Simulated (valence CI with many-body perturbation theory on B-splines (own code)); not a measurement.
Level structure of Ts⁸⁵⁺

Calculated by configuration interaction combined with many-body perturbation theory (CI+MBPT): four valence electrons over a frozen Dirac-Fock core [Ar] 3d10, a basis of 11 s, 11 p, 10 d, 8 f, 5 g, 2 h functions for each j, with the one-electron correlation potential Σ1 (screened to all orders), the two-electron term Σ2, the three-electron term Σ3, Breit, model QED; selected single and double excitations, second order for the rest, scaled by the run's own slope (own B-spline code, finite nucleus).

No measured spectrum was set against this ion. As an estimate, large intervals hold to a few tenths of a per cent, small ones and those within an open d or f shell to about a per cent. Among the levels kept, up to 350 cm⁻¹ of a level comes from second order outside the variational space, and about a tenth of that is noise between levels of different J, which matters for small intervals. The list stops below the first excitations out of the core. The start configuration was taken from a lighter ion of the sequence.

Levels 1 to 45 of 94, with energies above the lowest level, (4s^2 4p1/2^2) J=0. "Leading %" is the weight of the configuration and term that name the level; weights of strongly mixed levels are sums over their largest components and can fall short, so below about 35 % the name and the second component can differ from the true leading terms, or belong to a minority configuration. In the jj column 3d3/2^4 stands for four electrons in 3d with j = 3/2. Lifetimes count E1, E2, E3, M1 and M2 decay at the calculated energies, and are blank where another channel may lead or the interval is too uncertain; long ones can be off by a factor of two.

```
No.  Configuration  Term  J  E (× 10³ cm⁻¹)  Leading %                    Leading jj  Lifetime      g
  1        4s2 4p2    3P  0            0.00         67          4s^2 4p1/2^2 (100 %)                 
  2        4s2 4p2    3P  1           10014        100      4s^2 4p1/2 4p3/2 (100 %)    105 ps  1.487
  3        4s2 4p2    1D  2           10070         66      4s^2 4p1/2 4p3/2 (100 %)    278 ps  1.150
  4         4s 4p3   3P°  2           11797         49       4s 4p1/2^2 4p3/2 (99 %)   10.4 ps  1.490
  5         4s 4p3   1P°  1           12001         31       4s 4p1/2^2 4p3/2 (95 %)   30.0 fs  1.125
  6      4s2 4p 4d   3F°  2           12553         75      4s^2 4p1/2 4d3/2 (100 %)   12.4 ps  0.747
  7      4s2 4p 4d   3D°  1           12851         48       4s^2 4p1/2 4d3/2 (95 %)   10.3 fs  0.835
  8      4s 4p2 4d    3D  1           14356         49      4s 4p1/2^2 4d3/2 (100 %)   4.79 ps  0.473
  9      4s2 4p 4d   3P°  2           14414         48       4s^2 4p1/2 4d5/2 (99 %)    310 fs  1.277
 10      4s 4p2 4d    3D  2           14422         30      4s 4p1/2^2 4d3/2 (100 %)   4.29 ps  1.094
 11      4s2 4p 4d   3F°  3           14437         46      4s^2 4p1/2 4d5/2 (100 %)    361 fs  1.096
 12      4s 4p2 4d    3D  3           16179         39       4s 4p1/2^2 4d5/2 (99 %)    363 fs  1.321
 13      4s 4p2 4d    3D  2           16301         26       4s 4p1/2^2 4d5/2 (99 %)    334 fs  1.041
 14      4s2 4p 4f    3G  3           17048         73      4s^2 4p1/2 4f5/2 (100 %)    487 fs  0.809
 15      4s2 4p 4f    3F  2           17160         45       4s^2 4p1/2 4f5/2 (99 %)    491 fs  0.875
 16      4s2 4p 4f    3D  3           17670         53       4s^2 4p1/2 4f7/2 (99 %)    981 fs  1.191
 17      4s2 4p 4f    3G  4           17679         42      4s^2 4p1/2 4f7/2 (100 %)   1.22 ps  1.069
 18      4s 4p2 4f   3F°  2           18858         47      4s 4p1/2^2 4f5/2 (100 %)    412 fs  0.647
 19      4s 4p2 4f   3F°  3           18888         30       4s 4p1/2^2 4f5/2 (99 %)    472 fs  1.042
 20      4s 4p2 4f   3F°  4           19449         41      4s 4p1/2^2 4f7/2 (100 %)   1.13 ps  1.239
 21      4s 4p2 4f   3F°  3           19513         26       4s 4p1/2^2 4f7/2 (99 %)    994 fs  1.013
 22        4s2 4p2    3P  2           20142         66           4s^2 4p3/2^2 (99 %)   12.7 ps  1.315
 23        4s2 4p2    1S  0           20279         67           4s^2 4p3/2^2 (99 %)   20.4 ps       
 24         4s 4p3   3D°  2           21720         50       4s 4p1/2 4p3/2^2 (99 %)   78.6 fs  1.545
 25         4s 4p3   3D°  3           21868         99       4s 4p1/2 4p3/2^2 (99 %)   91.7 fs  1.313
 26         4s 4p3   3P°  0           21939         96       4s 4p1/2 4p3/2^2 (96 %)   40.0 fs       
 27         4s 4p3   3P°  1           22074         32       4s 4p1/2 4p3/2^2 (96 %)   21.2 fs  1.303
 28         4s 4p3   1D°  2           22077         72       4s 4p1/2 4p3/2^2 (94 %)   17.2 fs  1.084
 29         4s 4p3   3P°  1           22103         34       4s 4p1/2 4p3/2^2 (99 %)   15.4 fs  1.321
 30      4s2 4p 4d   3D°  2           22817         49       4s^2 4p3/2 4d3/2 (92 %)   11.7 fs  1.047
 31      4s2 4p 4d   3F°  3           22839         51       4s^2 4p3/2 4d3/2 (98 %)   17.9 fs  1.060
 32      4s2 4p 4d   3P°  0           22851         95       4s^2 4p3/2 4d3/2 (95 %)   14.5 fs       
 33      4s2 4p 4d   3P°  1           22852         53       4s^2 4p3/2 4d3/2 (96 %)   13.9 fs  1.072
 34            4p4    3P  2           23855         59        4p1/2^2 4p3/2^2 (88 %)   21.2 fs  1.303
 35            4p4    1S  0           23985         57        4p1/2^2 4p3/2^2 (86 %)   21.7 fs       
 36      4s 4p2 4d    5D  1           24223         48  4s 4p1/2 4p3/2 4d3/2 (100 %)    688 fs  1.086
 37      4s 4p2 4d    5D  0           24226         77   4s 4p1/2 4p3/2 4d3/2 (93 %)    171 fs       
 38      4s 4p2 4d    5F  2           24230         42   4s 4p1/2 4p3/2 4d3/2 (94 %)   98.2 fs  1.052
 39      4s 4p2 4d    5F  3           24276         39   4s 4p1/2 4p3/2 4d3/2 (99 %)    397 fs  1.101
 40      4s2 4p 4d   3F°  4           24370         99       4s^2 4p3/2 4d5/2 (99 %)   36.3 ps  1.235
 41      4s 4p2 4d    3G  4           24411         34   4s 4p1/2 4p3/2 4d3/2 (99 %)   3.75 ps  1.128
 42      4s2 4p 4d   1D°  2           24461         44       4s^2 4p3/2 4d5/2 (99 %)    465 fs  1.206
 43      4s 4p2 4d    3F  2           24515         61   4s 4p1/2 4p3/2 4d3/2 (97 %)   23.5 fs  0.927
 44      4s 4p2 4d    1F  3           24551         29  4s 4p1/2 4p3/2 4d3/2 (100 %)   16.7 fs  1.040
 45      4s 4p2 4d    3D  1           24572         29   4s 4p1/2 4p3/2 4d3/2 (99 %)   15.9 fs  1.042
```

The ionisation energy to 4s2 4p 2P°_1/2 of the next ion comes out as 8768.1 eV. All 94 levels together are meant to be complete up to 27756 × 10³ cm⁻¹.

The calculation behind this took 70 s of wall time on one thread of AMD EPYC 9R45 (Zen 5). The host was shared, so the time is rough.
